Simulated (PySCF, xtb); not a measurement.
Al(H)2(OH)(OH2) (AlH₅O₂), SMILES O.[AlH2][OH] (of its parts, which are bonded in the computed structure), neutral, multiplicity 1.

GFN2-xTB (xtb) at its own geometry gives an orbital gap of 6.93 eV and a dipole moment of 5.26 D.

Geometry: r2SCAN-D4/def2-TZVP.

Problem. What does B3LYP/def2-TZVPD run with PySCF give? (An estimate is asked for; the answer gives what the named calculation found.)

Solution. gap 6.31 eV (levels -7.29 and -0.99 eV), dipole 2.88 D.
